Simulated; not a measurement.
All-electron atom: Sr3+ in [Ar] 3d10 4s1.5 4p5 4d0.5 (fractional occupations, a model configuration).

Method: scalar-relativistic Kohn-Sham, r2SCAN, spin-polarised, spherical densities, finite nucleus; open shells are filled with parallel spins first (spin-orbit coupling, left out, can overturn this in heavy ions); meta-GGA in the generalised Kohn-Sham scheme; Fermi nuclear charge, rms radius 4.224 fm; computed with a radial shooting solver on a logarithmic mesh with Libxc functionals.

Energy parts (Ry):
total: -6353.92166
kinetic: 6516.14958
electron-nucleus: -15220.37029
Hartree: 2559.13262
exchange-correlation: -208.83357

Orbitals (lengths in bohr, moments of r in powers of bohr):
[
 {"orbital": "1s up", "occ.": "1", "eigenvalue (Ry)": "-1176.687", "<r>": "0.03917", "<1/r>": "38.99", "<r^4>": "0.00001105"},
 {"orbital": "1s down", "occ.": "1", "eigenvalue (Ry)": "-1176.668", "<r>": "0.03917", "<1/r>": "38.99", "<r^4>": "0.00001105"},
 {"orbital": "2s up", "occ.": "1", "eigenvalue (Ry)": "-162.2175", "<r>": "0.1723", "<1/r>": "8.720", "<r^4>": "0.002120"},
 {"orbital": "2s down", "occ.": "1", "eigenvalue (Ry)": "-162.2065", "<r>": "0.1723", "<1/r>": "8.720", "<r^4>": "0.002120"},
 {"orbital": "2p up", "occ.": "3", "eigenvalue (Ry)": "-144.2477", "<r>": "0.1504", "<1/r>": "8.497", "<r^4>": "0.001531"},
 {"orbital": "2p down", "occ.": "3", "eigenvalue (Ry)": "-144.2297", "<r>": "0.1504", "<1/r>": "8.497", "<r^4>": "0.001531"},
 {"orbital": "3s up", "occ.": "1", "eigenvalue (Ry)": "-27.48369", "<r>": "0.4906", "<1/r>": "2.927", "<r^4>": "0.1197"},
 {"orbital": "3s down", "occ.": "1", "eigenvalue (Ry)": "-27.46230", "<r>": "0.4906", "<1/r>": "2.926", "<r^4>": "0.1193"},
 {"orbital": "3p up", "occ.": "3", "eigenvalue (Ry)": "-21.61738", "<r>": "0.4974", "<1/r>": "2.767", "<r^4>": "0.1386"},
 {"orbital": "3p down", "occ.": "3", "eigenvalue (Ry)": "-21.59195", "<r>": "0.4972", "<1/r>": "2.767", "<r^4>": "0.1377"},
 {"orbital": "3d up", "occ.": "5", "eigenvalue (Ry)": "-11.96708", "<r>": "0.4975", "<1/r>": "2.509", "<r^4>": "0.1853"},
 {"orbital": "3d down", "occ.": "5", "eigenvalue (Ry)": "-11.93468", "<r>": "0.4964", "<1/r>": "2.511", "<r^4>": "0.1819"},
 {"orbital": "4s up", "occ.": "1", "eigenvalue (Ry)": "-5.36079", "<r>": "1.321", "<1/r>": "1.014", "<r^4>": "5.835"},
 {"orbital": "4s down", "occ.": "0.5", "eigenvalue (Ry)": "-5.15350", "<r>": "1.327", "<1/r>": "1.011", "<r^4>": "5.993"},
 {"orbital": "4p up", "occ.": "3", "eigenvalue (Ry)": "-3.91258", "<r>": "1.476", "<1/r>": "0.8954", "<r^4>": "9.485"},
 {"orbital": "4p down", "occ.": "2", "eigenvalue (Ry)": "-3.71762", "<r>": "1.486", "<1/r>": "0.8897", "<r^4>": "9.849"},
 {"orbital": "4d up", "occ.": "0.5", "eigenvalue (Ry)": "-1.89107", "<r>": "1.997", "<1/r>": "0.6520", "<r^4>": "36.15"},
 {"orbital": "4d down", "occ.": "0", "eigenvalue (Ry)": "-1.72074", "<r>": "2.036", "<1/r>": "0.6404", "<r^4>": "40.48"}
]

The highest occupied level is 4d up at -25.729 eV. The density falls to 0.001 e/bohr^3 at r = 3.27 bohr.

Run time: the calculation behind this took 0.15 s of wall time on one thread of Arm Neoverse V2. The host was shared, so the time is rough.
